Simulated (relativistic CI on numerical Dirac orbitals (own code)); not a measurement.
**Md52+: computed level list**

These numbers are calculated, not measured: Dirac-Coulomb-Breit CI, KLI orbitals optimised for each configuration, model QED (radiative potential, 1s self-energy scaled to tabulated hydrogen-like ionisation energies), unscaled Slater integrals (own radial code, finite nucleus).

CI space (outside the closed core [Ar] 3d10): 4s2 4p6 4d10 4f3, 4s2 4p6 4d9 4f4, 4s2 4p6 4d10 4f2 5s, 4s2 4p5 4d10 4f4, 4s2 4p6 4d10 4f2 5p, 4s2 4p6 4d10 4f 5s2, 4s2 4p4 4d10 4f5, 4s 4p6 4d10 4f4, 4s2 4p6 4d9 4f3 5s, 4s2 4p6 4d10 4f 5s 5p, 4s2 4p6 4d10 4f2 5d, 4s2 4p6 4d9 4f2 5s2, 4s2 4p6 4d10 4f 5p2, 4s2 4p6 4d10 4f 5s 5d, 4s2 4p6 4d9 4f3 5p, 4s2 4p6 4d10 4f2 5f, 4p6 4d10 4f5, 4s2 4p6 4d10 4f 5p 5d, 4s2 4p6 4d10 4f2 5g, 4s2 4p6 4d10 4f2 6s, 4s2 4p5 4d10 4f3 5s, 4s2 4p6 4d10 4f 5d2, 4s2 4p5 4d10 4f2 5s2, 4s2 4p6 4d10 4f2 6p, 4s2 4p6 4d10 4f2 6d, 4s2 4p6 4d10 4f2 6g, 4s 4p6 4d10 4f2 5s2, 4s2 4p6 4d10 4f2 7s, 4p6 4d10 4f4 5s. Levels of other configurations are missing.

```csv
No.,Configuration,Term,J,E (eV),%,Next component (%),Landé g,jj configuration (%)
41,4s2 4p6 4d10 4f3,2F°,7/2,100.762,64,21 2G°,1.109,4f7/2^3 (91)
42,4s2 4p6 4d9 4f4,4H,9/2,343.748,22,14 2H,0.951,4d5/2^5 4f5/2^4 (95)
43,4s2 4p6 4d9 4f4,4H,7/2,345.962,21,19 4G,0.834,4d5/2^5 4f5/2^4 (90)
44,4s2 4p6 4d9 4f4,4I,11/2,348.784,20,16 2I,0.944,4d5/2^5 4f5/2^4 (93)
45,4s2 4p6 4d9 4f4,6H,5/2,349.226,23,23 4G,0.747,4d5/2^5 4f5/2^4 (90)
46,4s2 4p6 4d9 4f4,6G,3/2,350.588,38,31 4F,0.501,4d5/2^5 4f5/2^4 (89)
47,4s2 4p6 4d9 4f4,4P,1/2,351.867,36,19 4D,1.688,4d5/2^5 4f5/2^4 (94)
48,4s2 4p6 4d9 4f4,4D,3/2,353.371,19,16 4F,1.024,4d5/2^5 4f5/2^4 (90)
49,4s2 4p6 4d9 4f4,4L,13/2,353.862,20,20 2K,0.947,4d5/2^5 4f5/2^4 (93)
50,4s2 4p6 4d9 4f4,4D,5/2,354.679,17,16 4F,1.133,4d5/2^5 4f5/2^4 (94)
51,4s2 4p6 4d9 4f4,4H,9/2,357.256,17,17 2G,1.029,4d5/2^5 4f5/2^4 (91)
52,4s2 4p6 4d9 4f4,4F,7/2,361.377,16,16 4G,1.088,4d5/2^5 4f5/2^4 (92)
53,4s2 4p6 4d9 4f4,6I,11/2,363.833,26,22 4H,1.087,4d5/2^5 4f5/2^3 4f7/2 (92)
54,4s2 4p6 4d9 4f4,6H,9/2,366.959,22,16 4F,1.136,4d5/2^5 4f5/2^3 4f7/2 (89)
55,4s2 4p6 4d9 4f4,6K,13/2,367.188,25,23 6I,1.070,4d5/2^5 4f5/2^3 4f7/2 (90)
56,4s2 4p6 4d9 4f4,4I,9/2,368.279,31,15 2H,0.965,4d5/2^5 4f5/2^3 4f7/2 (95)
57,4s2 4p6 4d9 4f4,6P,3/2,368.917,31,24 6D,1.828,4d5/2^5 4f5/2^3 4f7/2 (93)
58,4s2 4p6 4d9 4f4,6F,7/2,369.285,20,20 4F,1.205,4d5/2^5 4f5/2^3 4f7/2 (90)
59,4s2 4p6 4d9 4f4,6F,5/2,369.452,27,19 6D,1.310,4d5/2^5 4f5/2^3 4f7/2 (93)
60,4s2 4p6 4d9 4f4,4K,15/2,370.300,21,19 6L,1.062,4d5/2^5 4f5/2^3 4f7/2 (92)
61,4s2 4p6 4d9 4f4,4H,7/2,370.695,24,21 6G,0.904,4d5/2^5 4f5/2^3 4f7/2 (93)
62,4s2 4p6 4d9 4f4,4G,5/2,370.957,24,23 6H,0.801,4d5/2^5 4f5/2^3 4f7/2 (89)
63,4s2 4p6 4d9 4f4,2I,13/2,371.964,18,18 4I,1.056,4d5/2^5 4f5/2^3 4f7/2 (92)
64,4s2 4p6 4d9 4f4,4K,11/2,372.152,37,12 2I,0.946,4d5/2^5 4f5/2^3 4f7/2 (96)
65,4s2 4p6 4d9 4f4,4H,7/2,372.662,34,20 2G,0.913,4d5/2^5 4f5/2^3 4f7/2 (94)
66,4s2 4p6 4d9 4f4,4L,17/2,373.025,25,19 4M,1.063,4d5/2^5 4f5/2^3 4f7/2 (92)
67,4s2 4p6 4d9 4f4,4M,19/2,373.595,25,19 2M,1.049,4d5/2^5 4f5/2^3 4f7/2 (96)
68,4s2 4p6 4d9 4f4,4D,5/2,373.866,23,16 6G,1.214,4d5/2^5 4f5/2^3 4f7/2 (56)
69,4s2 4p6 4d9 4f4,2N,21/2,374.032,30,21 4M,1.041,4d5/2^5 4f5/2^3 4f7/2 (98)
70,4s2 4p6 4d9 4f4,2F,5/2,374.246,19,19 6G,0.998,4d5/2^5 4f5/2^3 4f7/2 (63)
```

Energies count from the lowest computed level; ° marks odd parity. Filled j subshells are mostly left out of the jj labels.

The mean weight of the leading LS term, summed over parents, in these 30 levels is 26 %, and that of the leading jj configuration (from the same eigenvectors) 90 %, so jj coupling describes them better and the LS labels are nominal.

At this charge energies of transitions that change n are usually good to better than 1 %, and those within a shell (Δn = 0) to a few per cent.

LS names give the leading component of a level, which can be under half, so a name can repeat, a term be missing and a line seem to break the LS rules.

The run behind this needed 17 s of wall time on one thread (processor not recorded).
